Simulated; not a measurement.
Os+, configuration [Kr] 4d10 4f14 5s2 5p5.5 5d6 6s1 7s0.5 (fractional occupations, a model configuration).

Calculated with a radial shooting solver on a logarithmic mesh with Libxc functionals: scalar-relativistic Kohn-Sham, BP86, spin-polarised, spherical densities, finite nucleus; open shells are filled with parallel spins first (spin-orbit coupling, left out, can overturn this in heavy ions); Fermi nuclear charge, rms radius 5.4126 fm.

Energy parts (hartree):
total: -17251.5549
kinetic: 19113.1285
electron-nucleus: -42711.8716
Hartree: 6687.1026
exchange-correlation: -339.9144

Orbitals (lengths in bohr, moments of r in powers of bohr; r(max) is where P^2 peaks):
orbital  occ.  eigenvalue (hartree)   r(max)       <r^4>
1s up       1             -2714.622  0.01103   5.123e-07
1s down     1             -2714.619  0.01103   5.123e-07
2s up       1             -473.2017  0.06340  0.00007625
2s down     1             -473.1916  0.06340  0.00007625
2p up       3             -412.2304  0.05219  0.00006061
2p down     3             -412.2213  0.05219  0.00006061
3s up       1             -110.4933   0.1788    0.002783
3s down     1             -110.4888   0.1788    0.002783
3p up       3             -92.58051   0.1774    0.003018
3p down     3             -92.57535   0.1774    0.003017
3d up       5             -72.53055   0.1444    0.002326
3d down     5             -72.52270   0.1444    0.002326
4s up       1             -23.69887   0.4048     0.06416
4s down     1             -23.68734   0.4048     0.06414
4p up       3             -17.82104   0.4251     0.08562
4p down     3             -17.80983   0.4251     0.08550
4d up       5             -10.51396   0.4345      0.1229
4d down     5             -10.50067   0.4346      0.1223
4f up       7              -2.39925   0.4056      0.3247
4f down     7              -2.37734   0.4054      0.3103
5s up       1              -3.86838   0.9140       1.883
5s down     1              -3.78207   0.9102       1.838
5p up       3              -2.37276    1.031       3.587
5p down   2.5              -2.26734    1.025       3.505
5d up       5              -0.70138    1.337       19.20
5d down     1              -0.57987    1.327       21.93
6s up       1              -0.60466    2.310       89.84
6s down     0              -0.51260    2.364       112.9
7s up     0.5              -0.18039    6.082        3006

The highest occupied level is 7s up at -4.909 eV. The configuration is held as typed, so some empty levels lie below it. The electron density at the nucleus is 1.79e+06 e/bohr^3 (large components only).

Cost: the run behind this took 0.31 s of wall time on one thread (processor not recorded).
